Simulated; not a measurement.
Values are calculated unless marked as measured or tabulated.
Kinetic energies: the exact non-interacting value of the Kohn-Sham orbitals and orbital-free approximations, as 100 (|E| - |E exact|)/|E exact|, negative where the magnitude is too small. Species: Ra2+ [Rn]; O4+ [He] 2s2; Cs4+ [Kr] 4d10 5s2 5p3; Th4+ [Rn]; Rb+ [Kr]. Level of theory: non-relativistic Kohn-Sham, PBE, spin-polarised, spherical densities, point nucleus (a radial shooting solver on a logarithmic mesh with Libxc functionals). Every spin shell is full or empty, so the densities are truly spherical. Functionals are evaluated on that one density, not self-consistently.

exact (hartree): Ra2+ 23092.8; O4+ 68.2089; Cs4+ 7549.71; Th4+ 24356.2; Rb+ 2937.97
Thomas-Fermi: Ra2+ -4.46; O4+ -10.68; Cs4+ -5.17; Th4+ -4.43; Rb+ -5.81
von Weizsacker: Ra2+ -65.72; O4+ -10.66; Cs4+ -59.68; Th4+ -65.97; Rb+ -54.07
TF + vW/9: Ra2+ -0.65; O4+ -0.75; Cs4+ -0.69; Th4+ -0.65; Rb+ -0.71
TF + vW/5: Ra2+ +2.40; O4+ +7.19; Cs4+ +2.89; Th4+ +2.38; Rb+ +3.37
LC94: Ra2+ +0.04; O4+ -0.72; Cs4+ +0.05; Th4+ +0.04; Rb+ +0.05
APBEK: Ra2+ +0.06; O4+ -0.69; Cs4+ +0.09; Th4+ +0.06; Rb+ +0.13
revAPBEK: Ra2+ +0.19; O4+ +0.08; Cs4+ +0.26; Th4+ +0.19; Rb+ +0.34
LKT: Ra2+ +15.36; O4+ +50.60; Cs4+ +18.50; Th4+ +15.24; Rb+ +21.56
DePristo-Kress: Ra2+ -0.18; O4+ -2.04; Cs4+ -0.13; Th4+ -0.19; Rb+ -0.06
Ernzerhof: Ra2+ -0.45; O4+ +1.20; Cs4+ -0.43; Th4+ -0.45; Rb+ -0.37

Timing: 5 timed runs behind this took 0.14 to 0.53 s of wall time each (median 0.34 s), on one thread of Intel Xeon Platinum 8259CL. The hosts were shared, so the times are rough.
